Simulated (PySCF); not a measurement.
# The third ionisation energy along group 16

Calculated with PySCF 2.14 from differences of total energies of unrestricted determinants, without spin-orbit coupling. Values in eV. The last column holds reference values (NIST; (s) semi-empirical, (t) theoretical, else measured). Unmarked ones compare directly (S terms, centres of terms, or small fine structure); those marked * lie between the lowest fine-structure levels and include a spin-orbit shift.

```csv
element,configurations,UHF,LDA,r2SCAN,SCS-MP2 (valence),SCS-MP2 (valence and next inner shell),CCSD (valence),reference
"O (aug-cc-pwCVTZ, non-relativistic)",[He] 2s2 2p2 → [He] 2s2 2p1,54.583,55.395,55.579,54.828,54.869,54.766,54.936 (s) *
"S (aug-cc-pwCVTZ, non-relativistic)",[Ne] 3s2 3p2 → [Ne] 3s2 3p1,34.156,34.878,35.030,34.549,34.595,34.689,34.86 ± 0.04 (s) *
"Se (aug-cc-pwCVTZ-PP with ECP10MDF, ECP)",[Ar] 3d10 4s2 4p2 → [Ar] 3d10 4s2 4p1,30.994,31.641,31.786,31.326,31.471,31.436,31.697 ± 0.019 *
"Te (aug-cc-pwCVTZ-PP with ECP28MDF, ECP)",[Kr] 4d10 5s2 5p2 → [Kr] 4d10 5s2 5p1,26.969,27.709,27.709,27.253,27.449,27.354,27.84 ± 0.04 *
"Po (aug-cc-pwCVTZ-PP with ECP60MDF, ECP)",[Xe] 4f14 5d10 6s2 6p2 → [Xe] 4f14 5d10 6s2 6p1,25.602,26.359,26.276,25.840,26.064,25.935,27.3 ± 0.7 (s) *
```

For Po a determinant mixes LS terms or the coupling is close to jj, so these rows are model values.

"Valence" correlates the outer s and p shells and, in groups 3 to 12 and the f block, the outer d or f shell, open or full, or the next shell where the ion has no valence electron left; the wider scheme adds the next inner shell.
